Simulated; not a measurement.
Reaction (atomization): `B1C=C[SiH2]1` → B• + 2 C• + 5 H• + Si•

Program: an electronic-structure code. Geometries: PBE0-D4/def2-TZVP. ΔE: electronic, gas phase. CCSD(T)/CBS is the MP2 limit (def2-TZVPP, def2-QZVPP) plus CCSD(T) − MP2 in def2-TZVPP, frozen cores. This one scheme is used for every species, atoms too. DFT in def2-TZVPP. No spin–orbit coupling; open shells (•) take unrestricted orbitals. Spin–orbit coupling would lower the free atoms: a little for B, C, Si.

`B1C=C[SiH2]1`:

```xyz
9

B     0.716   -0.687   -0.758
C     1.143    0.455    0.151
C    -0.104    0.939    0.419
Si   -1.073   -0.645    0.130
H     1.217   -1.052   -1.778
H     2.078    0.984    0.320
H    -0.331    1.976    0.668
H    -1.247   -1.404    1.396
H    -2.399   -0.566   -0.548
```

```csv
level,ΔE (kJ/mol)
BLYP,3326.6
MP2/def2-SVP,3258.4
CCSD(T)/def2-TZVPP,3290.1
HF/def2-QZVPP,2561.3
```

What does CCSD(T)/CBS give? (Estimate.)

The program gave: +3368.9 kJ/mol. The listed levels differ from it by -42.3, -110.5, -78.8, -807.6 kJ/mol.

What do rigid-rotor, harmonic-oscillator terms from PBE0-D4/def2-TZVP frequencies (298.15 K, 1 bar) make of the CCSD(T)/CBS value? (Estimate.)

Computed: ΔZPE = -159.2 kJ/mol, ΔH = +3250.3 kJ/mol, ΔS = 921 J/(mol·K), ΔG = +2975.6 kJ/mol. Open shells count their whole term as degenerate.

Largest T1 diagnostic among the species: 0.014.

In def2-TZVPP, CCSD(T) changes the Hartree–Fock value by +732.6 kJ/mol (the triples alone add +51.7 kJ/mol) and MP2 changes it by +784.8 kJ/mol; breaking electron pairs costs correlation energy, which Hartree–Fock lacks. Leaving LDA and LC-ωPBE aside and taking each functional with its dispersion term where it has one, the values, not all of them listed here, spread over 139.0 kJ/mol, from BHLYP-D4 to PBE-D4. LDA lies +400.8 kJ/mol from PBE without D4, its usual overbinding. From PBE to PBE0 (25 % exact exchange), in def2-TZVPP and without D4, ΔE moves by −37.4 kJ/mol: exact exchange takes away binding that semilocal exchange gives to molecules.

For atomizations the MP2-based limit and the directly extrapolated one differ by several kJ/mol either way, and by 10 to 25 for some Ge, Se and Sn compounds, so smaller differences from it don't rank the levels.

Wall times of runs on species here (9 atoms): CCSD(T)/def2-SVP single point, 1.8 s; LC-wPBE/def2-TZVPP single point, 2.4 s; PBE-D4/def2-TZVPP single point, 2.4 s; MP2/def2-QZVPP single point, 15 s; CCSD(T)/def2-TZVPP single point, 40 s; PBE0-D4/def2-TZVP vibrational analysis, 98 s. They ran on 2 threads of Arm Neoverse V2. The hosts were shared, and the program was a development build.
